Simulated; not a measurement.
Results of a calculation; reference values are marked as such.
Nd I, 60 electrons, occupied as [Xe] 4f4 6s2. Code: a radial shooting solver on a logarithmic mesh with Libxc functionals. Model: Dirac Kohn-Sham, PBEsol, spin-unpolarised, spherical densities, point nucleus; open shells are shared between the two j in proportion to 2j + 1; speed of light set to 171.295 atomic units (1.25 times the physical value, a model run).

Spin-orbit splittings of the eigenvalues, e(l+1/2) - e(l-1/2), with zeta = 2 splitting/(2l+1) and mean radii in bohr:

shell  occ.  splitting (eV)  zeta (eV)  <r> j=l-1/2  <r> j=l+1/2
2p        6           317.6      211.8      0.08704      0.09107
3p        6           63.18      42.12       0.2616       0.2693
3d       10           14.34      5.737       0.2405       0.2430
4p        6           13.70      9.130       0.6365       0.6543
4d       10           2.545      1.018       0.7031       0.7096
4f        4          0.2706    0.07730        1.081        1.094
5p        6           1.837      1.225        1.703        1.761

The run behind this needed 0.24 s (wall time) on one thread (processor not recorded).
